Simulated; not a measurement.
Ru₃C₉Se₂O₉⁺ (relaxed from a model of Ru3(CO)9Se2, whose bonding it doesn't keep). The state is a doublet with charge 1. Geometry PBE-D4/def2-SVP; atoms count from 1.

Cartesian coordinates in Å:
```
Ru -0.191 1.049 -1.222
C -1.607 1.085 -2.514
O -2.446 1.095 -3.301
C 1.141 1.615 -2.479
O 1.936 1.939 -3.245
C -0.537 2.801 -0.627
O -0.750 3.889 -0.300
Ru 0.386 -1.851 -0.663
C 0.612 -3.090 0.721
O 0.743 -3.819 1.607
C 1.943 -2.457 -1.605
O 2.875 -2.813 -2.179
C -0.777 -3.008 -1.656
O -1.476 -3.694 -2.261
Ru -0.185 0.754 1.679
C -1.776 1.534 2.422
O -2.727 2.009 2.861
C 0.948 2.085 2.475
O 1.623 2.889 2.945
C 0.025 -0.418 3.120
O 0.163 -1.180 3.975
Se 1.733 0.135 0.154
Se -1.655 -0.551 0.090
```

In the def2 sets Ru takes a core potential; there is no spin–orbit coupling. Single mean-field runs in def2-TZVP are fitted with def2-universal-jkfit.

Q: Estimate the Mulliken populations from the PBE0/def2-TZVP orbitals of the program.

A: 
| atom | charge (e) | spin (α − β) | d electrons |
| --- | --- | --- | --- |
| Ru1 | 0.15 | 0.29 | 6.74 |
| C2 | 0.07 | 0.00 | – |
| O3 | -0.03 | 0.01 | – |
| C4 | 0.07 | 0.00 | – |
| O5 | -0.03 | 0.01 | – |
| C6 | 0.06 | 0.03 | – |
| O7 | -0.06 | 0.01 | – |
| Ru8 | 0.29 | 0.34 | 6.67 |
| C9 | 0.06 | 0.03 | – |
| O10 | -0.04 | 0.00 | – |
| C11 | 0.07 | 0.02 | – |
| O12 | -0.03 | 0.00 | – |
| C13 | 0.07 | 0.02 | – |
| O14 | -0.03 | 0.00 | – |
| Ru15 | 0.36 | 0.20 | 6.69 |
| C16 | 0.08 | 0.01 | – |
| O17 | -0.02 | 0.00 | – |
| C18 | 0.08 | 0.01 | – |
| O19 | -0.02 | 0.00 | – |
| C20 | 0.06 | 0.02 | – |
| O21 | -0.04 | 0.00 | – |
| Se22 | -0.07 | 0.00 | – |
| Se23 | -0.07 | 0.00 | – |
Mulliken values depend strongly on the basis.

Q: Where does the spin sit?

A: Summed by element: Ru 0.83, C 0.14, O 0.03, Se 0.00, of 1 unpaired in all. Largest on single atoms: Ru8 0.34, Ru1 0.29, Ru15 0.20.

Q: And the Mayer bond orders between heavy atoms (over 0.3)?

A: Ru1–C2 0.97 (1.92 Å); Ru1–C4 0.97 (1.92 Å); Ru1–C6 1.10 (1.88 Å); Ru1–Se22 0.79 (2.54 Å); Ru1–Se23 0.78 (2.54 Å); Ru8–C9 1.11 (1.87 Å); Ru8–C11 0.98 (1.92 Å); Ru8–C13 0.98 (1.92 Å); Ru8–Se22 0.80 (2.54 Å); Ru8–Se23 0.80 (2.54 Å); Ru15–C16 0.96 (1.92 Å); Ru15–C18 0.96 (1.92 Å); Ru15–C20 1.11 (1.87 Å); Ru15–Se22 0.77 (2.53 Å); Ru15–Se23 0.77 (2.53 Å); C2–O3 2.34 (1.15 Å); C4–O5 2.34 (1.15 Å); C6–O7 2.29 (1.16 Å); C9–O10 2.32 (1.15 Å); C11–O12 2.35 (1.15 Å); C13–O14 2.35 (1.15 Å); C16–O17 2.35 (1.15 Å); C18–O19 2.35 (1.15 Å); C20–O21 2.32 (1.15 Å).
